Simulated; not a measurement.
All-electron atom: Ca V in [Ne] 3s2 3p4.

Method: scalar-relativistic Kohn-Sham, r2SCAN, spin-polarised, spherical densities, finite nucleus; open shells are filled with parallel spins first; meta-GGA in the generalised Kohn-Sham scheme; Fermi nuclear charge, rms radius 3.4776 fm; computed with a radial shooting solver on a logarithmic mesh with Libxc functionals.

Energy parts (eV):
| part | energy |
|---|---|
| total | -18381.288 |
| kinetic | 18510.276 |
| electron-nucleus | -42776.431 |
| Hartree | 6826.855 |
| exchange-correlation | -941.987 |

Orbitals (lengths in bohr, moments of r in powers of bohr; r(90%) holds 90 % of the orbital's charge):
\begin{tabular}{lrrrr}
orbital & occ. & eigenvalue (eV) & r(90%) & <r> \\ \hline
1s up & 1 & -4027.540 & 0.137 & 0.07686 \\
1s down & 1 & -4026.566 & 0.137 & 0.07684 \\
2s up & 1 & -478.7288 & 0.564 & 0.3625 \\
2s down & 1 & -478.2781 & 0.563 & 0.3624 \\
2p up & 3 & -397.2485 & 0.538 & 0.3264 \\
2p down & 3 & -396.2461 & 0.538 & 0.3265 \\
3s up & 1 & -100.8639 & 1.62 & 1.095 \\
3s down & 1 & -96.4895 & 1.64 & 1.105 \\
3p up & 3 & -79.6838 & 1.74 & 1.156 \\
3p down & 1 & -75.4690 & 1.77 & 1.169 \\
3d up & 0 & -48.1069 & 2.01 & 1.274 \\
3d down & 0 & -44.4040 & 2.08 & 1.303 \\
4s up & 0 & -32.0887 & 3.78 & 2.614 \\
\end{tabular}

The highest occupied level is 3p down at -75.469 eV. The spin density at the nucleus is 0.3822 e/bohr^3 (1s -0.8836, 2s 0.6400, 3s 0.6258). Spin moment in Bohr magnetons: 2. For comparison, the ionisation energy in NIST's Atomic Spectra Database is 84.3 eV (semi-empirical). In exact Kohn-Sham theory the highest level is minus the ionisation energy, but local and semilocal functionals leave it too shallow, through self-interaction and a potential that decays too fast; potentials with the right tail come closer.

The run behind this needed 0.12 s (wall time) on one thread of Arm Neoverse V2. The host was shared with other jobs, which can slow a run.
